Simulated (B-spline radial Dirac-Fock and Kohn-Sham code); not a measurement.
Ra¹⁹⁺: eigenvalues, ΔSCF and the reference

System: radium as Ra¹⁹⁺, [Xe] 4f14 5d1.

The density-functional columns are spherical, spin-unpolarised Dirac-Kohn-Sham results without Breit or QED terms: −ε is minus the orbital energy of the initial state and ΔSCF the difference of two total energies. The reference in the last column comes from Dirac-Fock energy differences between relaxed states, corrected for Breit and QED terms. All numbers are from a radial finite-basis atomic code, in eV; a selection of levels is shown. For the 1s level of heavy atoms much of the gap between ΔSCF and the reference is the Breit and QED part, -630.3 eV here; for other levels the error of the functional can be larger.

| level | LDA −ε | LDA ΔSCF | Dirac-Fock |
| --- | --- | --- | --- |
| 1s | 104237.7 | 104965.0 | 104341.8 |
| 2s | 19478.2 | 19625.1 | 19669.4 |
| 2p1/2 | 18790.4 | 18979.1 | 18915.5 |
| 2p3/2 | 15718.0 | 15870.4 | 15875.4 |
| 3s | 5133.7 | 5184.7 | 5251.5 |
| 3p1/2 | 4817.6 | 4872.2 | 4912.9 |
| 3p3/2 | 4117.5 | 4166.1 | 4213.4 |
| 3d3/2 | 3602.0 | 3659.0 | 3673.4 |
| 3d5/2 | 3456.5 | 3511.4 | 3530.4 |
| 4s | 1556.0 | 1583.3 | 1626.9 |
| 4p1/2 | 1414.8 | 1442.2 | 1475.6 |
| 4p3/2 | 1234.9 | 1260.6 | 1294.8 |
| 4d3/2 | 1005.6 | 1031.3 | 1050.3 |
| 4d5/2 | 972.0 | 997.2 | 1016.5 |
| 4f5/2 | 671.1 | 696.8 | 696.4 |
| 4f7/2 | 662.6 | 688.1 | 688.3 |
| 5s | 613.0 | 629.0 | 634.8 |
| 5p1/2 | 557.2 | 572.7 | 570.2 |
| 5p3/2 | 510.3 | 524.7 | 523.6 |
| 5d | 418.6 | 431.9 | 430.1 |

Values without a named source are computed, but for edge energies of neutral atoms, which are taken from tables.
